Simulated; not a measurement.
Geometry optimisation, RHF/def2-SVP.

Input file:

```yaml
crystal:
  periodic: [false, false, false]
  atoms:
    - { symbol: Si, position_ang: [-0.6593, -1.5408, -0.3847] }
    - { symbol: C, position_ang: [0.4175, -0.2883, 0.4838] }
    - { symbol: C, position_ang: [1.403, 0.3635, 0.1408] }
    - { symbol: "N", position_ang: [1.9363, 1.4274, -0.0157] }
    - { symbol: C, position_ang: [0.2284, 1.4734, 0.4646] }
    - { symbol: H, position_ang: [-1.3762, -2.3605, 0.5923] }
    - { symbol: H, position_ang: [0.082, -2.3338, -1.348] }
    - { symbol: H, position_ang: [-1.7181, -0.7306, -1.1401] }
    - { symbol: H, position_ang: [0.1524, 2.0034, 1.4963] }
    - { symbol: H, position_ang: [-0.3828, 1.9352, -0.2864] }
basis:
  gaussian: { orbitals: def2-SVP }
hamiltonian:
  xc: hf
relax:
  f_tol: 0.02
  max_steps: 40
scf:
  lower_state_search: "off"
```

Run as:

```bash
$ dft run input.yaml --threads 1 --pin off --max-ram 2048MiB --backend cpu --events-out ev --progress --plain --runs-dir out
```

Q: Where does it end, and by what steps?

A: It converged. After 17 steps the energy has fallen by 1.131 eV; C2 moved furthest, 0.60 Å.

```
step  energy less start (eV)  largest force component (eV/Å)  accepted
   0                  0.0000                           6.452       yes
   1                 -0.8224                           1.266       yes
   2                 -0.9102                           1.126       yes
   3                 -0.9948                           0.716       yes
   4                 -1.0697                           0.763       yes
   5                 -1.0978                           0.459       yes
   6                 -1.1060                           0.209       yes
   7                 -1.1220                           0.884       yes
   8                 -1.1298                           0.057       yes
   9                 -1.1268                           0.251        no
  10                 -1.1303                           0.052       yes
  11                 -1.1306                           0.107       yes
  12                 -1.1308                           0.052       yes
  13                 -1.1310                           0.033       yes
  14                 -1.1311                           0.092       yes
  15                 -1.1311                           0.037       yes
  16                 -1.1311                           0.039        no
  17                 -1.1312                           0.008       yes
```

```xyz
10
Properties=species:S:1:pos:R:3
Si -0.759 -1.494 -0.442
C 0.223 -0.007 -0.012
C 1.435 0.560 -0.116
N 2.050 1.556 0.122
C 0.173 1.366 0.554
H -1.419 -2.075 0.753
H 0.172 -2.484 -1.026
H -1.834 -1.193 -1.421
H 0.248 1.524 1.625
H -0.207 2.195 -0.035
```

Whether the end is a true minimum wasn't checked by a vibrational analysis.

The run took 34 s on 1 CPU thread of a shared host.
